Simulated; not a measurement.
Input (r2SCAN/def2-TZVPD):

Input:
```yaml
crystal:
  periodic: [false, false, false]
  atoms:
    - {symbol: Sn, position_ang: [0.00000000, 0.00000000, 0.00000000]}
basis:
  gaussian:
    orbitals: def2-TZVPD
hamiltonian:
  xc: {name: r2SCAN}
total_charge: 1
magnetization: {spin_polarized: true, initial_magnetization: 1}
scf: {lower_state_search: full}
```

End of the output:

```
integrals: 0.01 GiB planned
384 factors; their error is unknown
mean field: 0.15 GiB planned
mean field evaluation 1: about -5824.6165 eV, gradient 8.0e0 eV
mean field evaluation 2: about -5824.7221 eV, gradient 7.2e0 eV
mean field evaluation 4: about -5824.8421 eV, gradient 4.1e-2 eV
mean field evaluation 8: about -5824.8372 eV, gradient 1.6e-3 eV
mean field evaluation 16: about -5824.7041 eV, gradient 4.3e0 eV
mean field evaluation 32: about -5824.6415 eV, gradient 5.5e0 eV
mean field evaluation 64: about -5824.8371 eV, gradient 1.4e-1 eV
mean field evaluation 96: about -5824.8372 eV, gradient 1.4e-3 eV
mean field -5824.83718814 eV, -214.0588184476 hartree, gradient 1.4e-5 eV, S^2 0.754404; 9 other end points of the search recorded, 0 dependent functions left out
reference -5824.83720308 eV, -214.0588189966 hartree; 11, 10 occupied and 45, 46 virtual orbitals, 384 factors
Total energy: -5824.83720308 eV, -214.0588189966 hartree
```
